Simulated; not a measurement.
CH6B2GeO (`[GeH3][CH]1BOB1`), charge 0, multiplicity 1.

(1) Give a relaxed structure at PBE0-D4/def2-TZVP. (An estimate is asked.)

Results:

(1) The program gave:
```xyz
11

Ge   -1.566    0.101   -0.217
C     0.332    0.587   -0.158
B     1.254   -0.579   -0.646
O     1.460   -1.217    0.579
B     1.050    0.009    1.106
H    -2.090    0.246   -1.656
H    -2.366    1.037    0.705
H    -1.738   -1.353    0.250
H     0.432    1.618   -0.492
H     1.839   -0.865   -1.645
H     1.393    0.417    2.174
```
Point group Cs.
This is one stationary point; other conformers may exist.

Wall-clock times of runs on this molecule (11 atoms): PBE0-D4/def2-TZVP relaxation, 17 s; PBE0-D4/def2-TZVP vibrational analysis, 98 s. They ran on 4 threads of Intel Xeon 6975P-C. The hosts were shared, and the program was a development build.
